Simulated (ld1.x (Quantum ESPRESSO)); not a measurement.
An all-electron radial function and its pseudo partner (neptunium)

Columns: radius, all-electron u(r) and pseudo u(r) of the 6d shell (level -2.42 eV) of neptunium in the configuration [Xe] 4f14 5d10 5f4 6s2 6p6 6d1 7s2 7p0; LDA (PZ), scalar-relativistic, RRKJ scheme, ld1.x (Quantum ESPRESSO) 7.5.

| r (bohr) | all-electron | pseudo |
| --- | --- | --- |
| 0.188 | -0.0854 | -0.0015 |
| 0.375 | -0.0545 | -0.0116 |
| 0.562 | 0.2155 | -0.0371 |
| 0.750 | 0.2473 | -0.0818 |
| 0.938 | 0.1084 | -0.1453 |
| 1.125 | -0.0779 | -0.2230 |
| 1.312 | -0.2490 | -0.3084 |
| 1.500 | -0.3842 | -0.3937 |
| 1.688 | -0.4804 | -0.4705 |
| 1.875 | -0.5427 | -0.5322 |
| 2.062 | -0.5788 | -0.5756 |
| 2.250 | -0.5951 | -0.6000 |
| 2.438 | -0.5970 | -0.6070 |
| 2.625 | -0.5888 | -0.5999 |
| 2.812 | -0.5736 | -0.5829 |
| 3.000 | -0.5537 | -0.5598 |
| 3.188 | -0.5309 | -0.5340 |
| 3.375 | -0.5064 | -0.5075 |
| 3.562 | -0.4811 | -0.4812 |
| 3.750 | -0.4554 | -0.4554 |
| 3.938 | -0.4298 | -0.4298 |
| 4.125 | -0.4048 | -0.4048 |
| 4.312 | -0.3804 | -0.3804 |
| 4.500 | -0.3568 | -0.3568 |
| 4.688 | -0.3340 | -0.3340 |
| 4.875 | -0.3124 | -0.3124 |

**Question.** How many radial nodes do the two functions have?

**Answer.** The all-electron 6d function has n − l − 1 = 3 (the table is too coarse to show those close to the nucleus); the pseudo-wave has 0, since the states of the same l below it are removed with the core.

**Question.** At about which radius was the pseudo-wave matched?

**Answer.** 3.75 bohr. The columns agree to 0.0005 from 3.56 bohr on; several derivatives are matched, so the curves merge somewhat inside the radius.

**Question.** Where does each function peak?

**Answer.** Outermost all-electron maximum near 2.44 bohr, pseudo maximum near 2.44 bohr (to the table’s step).

**Question.** Is the pseudo-wave norm-conserving?

**Answer.** Yes: the RRKJ scheme keeps the norm inside the radius equal to the all-electron one, which fixes the energy derivative of the logarithmic derivative at the level.

The calculation behind this took 3 s on one thread (processor not recorded).
